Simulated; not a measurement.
Reactions of C₃H₄SSi (`[SiH3]C#CC=S`).

Program: an electronic-structure code. Geometries: PBE0-D4/def2-TZVP. ΔE: electronic, gas phase. CCSD(T)/CBS is the MP2 limit (def2-TZVPP, def2-QZVPP) plus CCSD(T) − MP2 in def2-TZVPP, frozen cores. This one scheme is used for every species. Functionals use def2-TZVPP. Elements past krypton have def2 core potentials. For As, Ge, In, Se, Te outer-core shells are correlated without core-valence functions, which leaves a few kJ/mol of doubt a bond. Scalar relativity is left out up to krypton. One conformer a species, not always the lowest.

| reaction | r2SCAN-D4 (eV) | HF/CBS(def2) (eV) | B2PLYP (eV) | CCSD(T)/CBS(def2) (eV) |
| --- | --- | --- | --- | --- |
| `[SiH3]C#CC=S` + `CC#CO` → `CC#COC=S` + `C#C[SiH3]` | 0.31 | 0.24 | 0.30 | 0.30 |
| `[SiH3]C#CC=S` + `CC([SeH])=C=N` → `N=C=C([SiH3])[SeH]` + `CC#CC=S` | -0.13 | -0.10 | -0.09 | -0.06 |
| `[SiH3]C#CC=S` + `O=CO` → `O=COC=S` + `C#C[SiH3]` | 0.53 | 0.38 | 0.50 | 0.47 |
| `[SiH3]C#CC=S` + `C[SiH2][TeH]` → `C[SiH2][Te][SiH3]` + `C#CC=S` | -0.22 | -0.14 | -0.18 | -0.28 |
| `[SiH3]C#CC=S` + `B[Si](O)(F)Cl` → `B[Si](F)(Cl)O[SiH3]` + `C#CC=S` | -0.59 | -0.84 | -0.64 | -0.66 |
| `[SiH3]C#CC=S` + H–F → `FC#C[SiH3]` + `C=S` | 1.41 | 1.14 | 1.38 | 1.44 |
| `[SiH3]C#CC=S` + `C[Se][GeH3]` → `[SiH3][Se][GeH3]` + `CC#CC=S` | -0.70 | -0.65 | -0.61 | -0.63 |
| `[SiH3]C#CC=S` + `[CH3][InH][CH3]` → `[CH3][InH][CH2][SiH3]` + `C#CC=S` | 0.33 | 0.37 | 0.36 | 0.26 |
| `[SiH3]C#CC=S` + `N=C(O)F` → `O/C(F)=N/[SiH3]` + `C#CC=S` | -0.07 | -0.16 | -0.10 | -0.10 |
| `[SiH3]C#CC=S` + `N[AsH2]` → `[SiH3]N[AsH2]` + `C#CC=S` | -0.09 | -0.20 | -0.12 | -0.17 |

Largest T1 diagnostic: 0.018, for `O=COC=S`.

Wall times of runs on species here (2 to 13 atoms): PBE0-D4/def2-TZVPP single point (25 runs), 0.15 to 5.5 s each on 2 to 4 threads; CCSD(T)/def2-QZVPP single point (3 runs), 0.75 s to 8 min each on 2 threads; PBE0-D4/def2-TZVP relaxation (25 runs), 0.76 s to 3.1 min each on 2 to 4 threads; PBE0-D4/def2-TZVP vibrational analysis (21 runs), 1.2 s to 3.4 min each on 2 to 4 threads. They ran on various AMD EPYC, Arm Neoverse and Intel Xeon processors (where recorded). Some hosts were shared with other jobs. The program was a development build.
